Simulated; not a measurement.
Ionisation ladder of iodine, from I22+ to I43+. Each ion is in the ground configuration listed by NIST, and IE = E(next ion) - E(this ion). Calculated with a radial shooting solver on a logarithmic mesh with Libxc functionals: scalar-relativistic Kohn-Sham, BLYP, spin-polarised, spherical densities, finite nucleus; open shells are filled with parallel spins first (spin-orbit coupling, left out, can overturn this in heavy ions); Fermi nuclear charge, rms radius 4.75 fm.

species	configuration	E (hartree)	IE, Delta-SCF (eV)	-e(HOMO) (eV)	HOMO	<r> HOMO (bohr)	IE, NIST (eV)	kind	error (eV)
I22+	[Ar] 3d10 4s2 4p1	-6901.23997	675.34	659.59	4p up	0.674	683	theory	-7.7
I23+	[Ar] 3d10 4s2	-6876.42182	768.40	752.63	4s	0.650	762	theory	+6.4
I24+	[Ar] 3d10 4s1	-6848.18359	805.77	789.46	4s up	0.644	800.8	semi-emp.	+5.0
I25+	[Ar] 3d10	-6818.57199	1402.1	1364.2	3d	0.279	1397	theory	+5.1
I26+	[Ar] 3d9	-6767.04710	1479.6	1441.1	3d down	0.276	1472	theory	+7.6
I27+	[Ar] 3d8	-6712.67353	1558.3	1519.2	3d down	0.273	1553	theory	+5.3
I28+	[Ar] 3d7	-6655.40580	1638.2	1598.6	3d down	0.269	1639	theory	-0.8
I29+	[Ar] 3d6	-6595.20189	1719.1	1679.1	3d down	0.266	1720	theory	-0.9
I30+	[Ar] 3d5	-6532.02435	1825.0	1783.1	3d up	0.262	1812	theory	+13.0
I31+	[Ar] 3d4	-6464.95648	1910.7	1868.2	3d up	0.259	1911	theory	-0.3
I32+	[Ar] 3d3	-6394.73862	1997.6	1954.5	3d up	0.256	1999	theory	-1.4
I33+	[Ar] 3d2	-6321.32824	2085.5	2042.0	3d up	0.253	2093	theory	-7.5
I34+	[Ar] 3d1	-6244.68696	2174.3	2130.4	3d up	0.251	2181	theory	-6.7
I35+	[Ar]	-6164.78218	2456.3	2417.7	3p	0.280	2431	theory	+25.3
I36+	[Ne] 3s2 3p5	-6074.51345	2535.1	2496.7	3p down	0.278	2510	theory	+25.1
I37+	[Ne] 3s2 3p4	-5981.34956	2613.1	2575.2	3p down	0.276	2598	theory	+15.1
I38+	[Ne] 3s2 3p3	-5885.31967	2716.5	2676.4	3p up	0.274	2680	theory	+36.5
I39+	[Ne] 3s2 3p2	-5785.48865	2798.3	2758.3	3p up	0.272	2836	theory	-37.7
I40+	[Ne] 3s2 3p1	-5682.65330	2878.9	2839.7	3p up	0.270	2926	theory	-47.1
I41+	[Ne] 3s2	-5576.85588	3105.9	3071.0	3s	0.277	3096	theory	+9.9
I42+	[Ne] 3s1	-5462.71696	3194.3	3158.4	3s up	0.276	3185.5	semi-emp.	+8.8
I43+	[Ne]	-5345.32759	7443.5	7334.5	2p	0.100	7337	theory	+106.5

Reference values: NIST Atomic Spectra Database (exp. = measured, semi-emp. = semi-empirical, theory = theoretical value adopted there). The ionisation energy per charge of the ion left behind rises most, in proportion, at I43+ ([Ne]), from 74.287 to 169.17 eV. Open shells are spherical and high-spin; term and fine-structure splittings are not resolved. Spin-orbit splitting is averaged out at the scalar-relativistic level.

Time and hardware: 23 timed runs behind this took 0.08 to 0.18 s of wall time each (median 0.14 s), on one thread (processor not recorded).
